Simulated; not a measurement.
Calculated with an electronic-structure code (gas phase, PBE0-D4/def2-TZVP geometries, no zero-point term in ΔE). CCSD(T)/CBS adds triple-zeta CCSD(T) − MP2 to the extrapolated MP2 energy (def2 sets, frozen cores). This one scheme is used for every species. Functionals use def2-TZVPP. B3LYP here is the variant with VWN-RPA as its local correlation; programs differ in this. For Se outer-core shells are correlated without core-valence functions, which leaves a few kJ/mol of doubt a bond. Scalar relativity is left out up to krypton.

`CC1=C([SiH3])[Se]1` + H₂ → `CC1=C[Se]1` + SiH₄  (hydrogenolysis of a C–Si bond)

CCSD(T)/CBS gives +0.21 eV.

(1) Another level gave +0.13 eV. Which?
A. PBE-D4/def2-TZVPP
B. ωB97X-V/def2-TZVPP
C. B3LYP/def2-TZVPP
D. HF/def2-TZVPP

Largest T1 diagnostic among the species: 0.011.

## Answers

(1) B. ωB97X-V 0.13, PBE-D4 0.22, B3LYP 0.08, HF/def2-TZVPP -0.03 eV.

The D4 term adds +0.12 eV with B3LYP and +0.07 eV with PBE0; it sums over pairs of atoms, weighted by their polarisabilities, and B3LYP, whose exchange is more repulsive, gets the larger term. In def2-TZVPP, CCSD(T) changes the Hartree–Fock value by +0.20 eV (the triples alone add +0.06 eV) and MP2 changes it by +0.31 eV. From PBE to PBE0 (25 % exact exchange), in def2-TZVPP and without D4, ΔE moves by −0.03 eV.

CCSD(T)/CBS has its own doubt, a few kJ/mol and more with outer-core shells, so smaller differences from it don't rank the levels.

Wall times of runs on species here (2 to 11 atoms): PBE-D4/def2-TZVPP single point (4 runs), 0.1 to 3.1 s each; CCSD(T)/def2-TZVPP single point (4 runs), 0.1 s to 2.5 min each. They ran on 2 to 4 threads of Arm Neoverse V1 or Intel Xeon Platinum 8488C (where recorded). Some hosts were shared, so the times are rough. The program was a development build.
